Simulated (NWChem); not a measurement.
CH$_{7}$BO; SMILES of its parts B.CO

```xyz
10

B     -0.2529     1.4044    -0.0005
H     -0.8804     1.3462    -1.0519
H     -0.9459     1.4122     1.0021
H      0.6656     2.2067    -0.0014
C     -0.2721    -1.2030    -0.0037
O      0.5362    -0.0336     0.0871
H     -0.8357    -1.2151    -0.9488
H     -0.9762    -1.1566     0.8348
H      0.3631    -2.0948     0.0901
H      1.2175    -0.0331    -0.5972
```
Atoms are numbered in this order, from 1.

Program: NWChem. The geometry was optimised at PBE0/def2-SVP. B3LYP is NWChem's, with the RPA form of VWN correlation.

For level BHandHLYP/def2-SVP:

```yaml
highest occupied level (eV): -9.13
orbital gap (eV): 10.54
```

Task: How do the values read with level B3LYP/def2-SVP instead?

Result: 
* **highest occupied level (eV)**: -7.52
* **orbital gap (eV)**: 7.75
